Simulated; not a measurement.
C4H2Li2⁺, that is (LiCCH)2 ring with one electron fewer. The state is a doublet with charge 1. Geometry PBE0-D4/def2-SVP, that of the neutral singlet; atoms count from 1.

```xyz
8

Li    0.050    0.737    0.963
C     0.045   -1.350    0.968
C     0.107   -1.789    2.120
Li   -0.057   -0.736   -0.962
C    -0.047    1.351   -0.967
C    -0.104    1.788   -2.121
H     0.159   -2.214    3.109
H    -0.153    2.212   -3.110
```

Estimate the Mulliken populations from the PBE0/def2-TZVP orbitals of the program.


```
atom  charge (e)  spin (α − β)
 Li1        0.92         -0.01
  C2       -0.43          0.20
  C3       -0.24          0.32
 Li4        0.92         -0.01
  C5       -0.43          0.20
  C6       -0.24          0.32
  H7        0.24         -0.01
  H8        0.24         -0.01
```
Mulliken values and Mayer orders depend strongly on the basis.

Where does the spin sit?

Summed by element: Li -0.02, C 1.04, H -0.02, of 1 unpaired in all. Largest on single atoms: C6 0.32, C3 0.32, C5 0.20.

And the Mayer bond orders between bonded heavy atoms (over 0.3)?

C2–C3 2.86 (1.23 Å); C5–C6 2.86 (1.23 Å).
